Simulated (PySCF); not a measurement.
# How methods differ on the ionisation energy of Am⁷³⁺

Am⁷³⁺ [Ar] 3d4 [3d3/2^4, M_J = 0] → Am⁷⁴⁺ [Ar] 3d3 [3d3/2^3, M_J = 3/2], as a difference of total energies. Calculation: PySCF 2.14, in an uncontracted even-tempered set (15 s from 28 bohr⁻², ratio 2.8; 13 p from 36 bohr⁻², ratio 2.8; 8 d from 36 bohr⁻², ratio 2.8; 3 f from 120 bohr⁻², ratio 3); the two-component X2C-1e Hamiltonian. Correlated levels: [Ne] frozen; the 72 highest virtual spinors dropped. "Screened" scales the spin-orbit matrix elements by Boettger's factors to mimic the two-electron term; Breit and QED terms are absent.

| method | ionisation energy (eV) |
| --- | --- |
| GHF (spin-free) | 9257.5 |
| GMP2 (spin-free) | 9257.6 |
| GHF (screened spin-orbit) | 9385.1 |
| GMP2 (screened spin-orbit) | 9385.9 |

Breit and QED terms and the two-electron picture change are absent.

The spin-free rows relax to the high-spin LS determinant and lack the spin-orbit shift.

The labels give the starting determinants; with spin-orbit coupling the two ends relaxed to ⟨J²⟩ = 0.00, ⟨L²⟩ = 2.59, ⟨S²⟩ = 2.59 and ⟨J²⟩ = 3.75, ⟨L²⟩ = 7.53, ⟨S²⟩ = 2.16.

For comparison: 9380 ± 90 eV (theoretical estimate listed by NIST; NIST Atomic Spectra Database, ionization energies).
